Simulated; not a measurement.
Mulliken charges of C₂H₆AlN, SMILES `CC#[N+][AlH3-]` from r2SCAN/def2-TZVPP (PBE0-D4/def2-TZVP geometry).

```tsv
atom	x (Å)	y (Å)	z (Å)	charge (e)
C1	-0.999	1.544	-1.217	-0.003
C2	-0.345	0.533	-0.424	-0.002
N3	0.175	-0.268	0.204	0.010
Al4	1.100	-1.682	1.318	0.297
H5	-1.499	2.259	-0.560	0.102
H6	-1.738	1.077	-1.870	0.102
H7	-0.261	2.069	-1.825	0.102
H8	0.538	-2.991	0.589	-0.203
H9	0.491	-1.317	2.752	-0.203
H10	2.621	-1.275	1.036	-0.203
```

Question: By hand: the dipole of these point charges (1 e Å = 4.8032 D).

Answer: Σ q r = (-0.766, 1.177, -0.925) e Å, of length 1.682 e Å = 8.08 D.

Question: How does the dipole of the full density compare? (Estimate.)

Answer: Computed: (-0.794, 1.221, -0.959) e Å, 8.38 D; the point charges give 0.96 times that, at 0° from its direction.

Point charges leave out the atoms' own dipoles, such as those of lone pairs, and Mulliken's split depends on the basis, so the close match here is no proof of good charges.

Wall-clock times of runs on this molecule (10 atoms): PBE0-D4/def2-TZVPP single point, 2.4 s; PBE0-D4/def2-TZVP relaxation, 15 s; PBE0-D4/def2-TZVP vibrational analysis, 1.7 min. They ran on 2 threads of AMD EPYC 7R13. The hosts were shared with other jobs. The program was a development build.
